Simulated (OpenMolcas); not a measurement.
# CH6FNSi (SMILES NC(F)[SiH3]): the energy, rung by rung

CH6FNSi has 10 atoms, charge 0, and is taken as a singlet. SMILES: `NC(F)[SiH3]`. The coordinates come from a PBE0-D4/def2-TZVP relaxation. This is one conformer, not always the lowest.

```xyz
10

N    -0.7093    1.1062   -0.6837
C     0.4555    0.4785   -0.2153
F     1.3098    0.0392   -1.2663
Si    0.0435   -1.0402    0.8587
H    -1.3146    0.4922   -1.2103
H    -0.5336    1.9535   -1.2067
H     1.0509    1.2062    0.3454
H    -0.9423   -1.8721    0.1176
H    -0.5511   -0.5888    2.1424
H     1.2742   -1.8259    1.1211
```

Quantity: the energy change with the N1–C2 bond stretched from 1.404 to 2.526 Å, in eV. The values are calculated.

```
                       level                   kind     program  value (eV)  less CCSD(T)/cc-pVDZ  CPU time (all runs)
   HF/cc-pVDZ (unrestricted)           Hartree–Fock  OpenMolcas        3.20                 -0.72                 26 s
    PBE/cc-pVDZ (restricted)                    GGA  OpenMolcas        4.09                 +0.17              3.1 min
   TPSS/cc-pVDZ (restricted)               meta-GGA  OpenMolcas        3.99                 +0.07              3.4 min
 r2SCAN/cc-pVDZ (restricted)               meta-GGA  OpenMolcas        4.36                 +0.44              3.3 min
   PBE0/cc-pVDZ (restricted)          global hybrid  OpenMolcas        4.71                 +0.79              2.4 min
 B2PLYP/cc-pVDZ (restricted)          double hybrid  OpenMolcas        4.37                 +0.45              1.9 min
    MP2/cc-pVDZ (restricted)    perturbation theory  OpenMolcas        4.52                 +0.60                 33 s
CCSD(T)/cc-pVDZ (restricted)  coupled cluster or CI  OpenMolcas        3.92                  0.00              4.3 min
```

CCSD(T)/cc-pVDZ (restricted) is the highest level here, not the true value. At this stretch a single reference begins to fail. The first shape isn't each level's own minimum. The values span 3.20 to 4.71 eV. Spin contamination of the reference (⟨S²⟩ at least 0.1 too high) touches HF/cc-pVDZ. CPU times are rough (shared hosts, several kinds of processor): they show what a rung costs within a factor of a few.

Time and hardware: 16 timed runs behind this (inputs of 10 atoms) took 9.9 s to 2.5 min of wall time each (median 87 s), on one thread of AMD EPYC 7R43 (Zen 3) or Intel Xeon 6975P-C (Granite Rapids). Launch command of the longest: `pymolcas mol.input > mol.log`. The machines were shared, so the times are rough.
